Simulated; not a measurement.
# Ge29H36 nanodot (charge 0, multiplicity 1)

The numbers are results of PBE-D3(BJ)/def2-SVP, not measurements.

```
Property                                         Value
--------------------------------------  --------------
HOMO                                          -5.92 eV
dipole moment                                   0.00 D
LUMO                                          -2.03 eV
HOMO–LUMO gap                                  3.89 eV
vertical ionisation energy (Delta-SCF)         7.21 eV
total energy                            -60238.9201 Ha
```

```xyz
65

Ge     0.0000     0.0000     0.0000
Ge    -1.4220    -1.4220     1.4220
Ge    -1.4220     1.4220    -1.4220
Ge     1.4220    -1.4220    -1.4220
Ge     1.4220     1.4220     1.4220
Ge    -2.8373    -2.8373    -0.0095
Ge    -2.8373    -0.0095    -2.8373
Ge    -2.8373     0.0095     2.8373
Ge    -2.8373     2.8373     0.0095
Ge    -0.0095    -2.8373    -2.8373
Ge     0.0095    -2.8373     2.8373
Ge     0.0095     2.8373    -2.8373
Ge    -0.0095     2.8373     2.8373
Ge     2.8373    -2.8373     0.0095
Ge     2.8373     0.0095    -2.8373
Ge     2.8373    -0.0095     2.8373
Ge     2.8373     2.8373    -0.0096
Ge    -4.2528    -1.5222    -1.5222
Ge    -4.2528     1.5223     1.5223
Ge    -1.5223    -4.2528    -1.5222
Ge    -1.5223    -1.5223    -4.2528
Ge    -1.5222     1.5223     4.2528
Ge    -1.5222     4.2528     1.5223
Ge     1.5222    -4.2528     1.5223
Ge     1.5223    -1.5223     4.2528
Ge     1.5223     1.5222    -4.2528
Ge     1.5223     4.2528    -1.5223
Ge     4.2528    -1.5223     1.5222
Ge     4.2528     1.5222    -1.5223
H     -3.7346    -3.7345     0.9019
H     -3.7346     0.9020    -3.7346
H     -3.7346    -0.9019     3.7346
H     -3.7346     3.7346    -0.9019
H      0.9019    -3.7346    -3.7346
H     -0.9019    -3.7346     3.7346
H     -0.9019     3.7346    -3.7346
H      0.9020     3.7346     3.7346
H      3.7345    -3.7346    -0.9019
H      3.7345    -0.9020    -3.7346
H      3.7346     0.9019     3.7346
H      3.7346     3.7346     0.9019
H     -4.9228    -2.5183    -2.5183
H     -5.3831    -0.7691    -0.7691
H     -5.3831     0.7692     0.7692
H     -4.9228     2.5184     2.5184
H     -2.5184    -4.9228    -2.5184
H     -0.7692    -5.3831    -0.7691
H     -2.5184    -2.5184    -4.9227
H     -0.7692    -0.7692    -5.3831
H     -2.5184     2.5184     4.9228
H     -0.7692     0.7692     5.3831
H     -2.5183     4.9228     2.5184
H     -0.7691     5.3831     0.7692
H      0.7691    -5.3831     0.7692
H      2.5183    -4.9228     2.5184
H      0.7692    -0.7692     5.3831
H      2.5184    -2.5184     4.9228
H      0.7692     0.7692    -5.3831
H      2.5184     2.5184    -4.9228
H      0.7692     5.3831    -0.7692
H      2.5184     4.9228    -2.5184
H      4.9228    -2.5184     2.5184
H      5.3831    -0.7692     0.7691
H      5.3831     0.7691    -0.7692
H      4.9228     2.5183    -2.5184
```
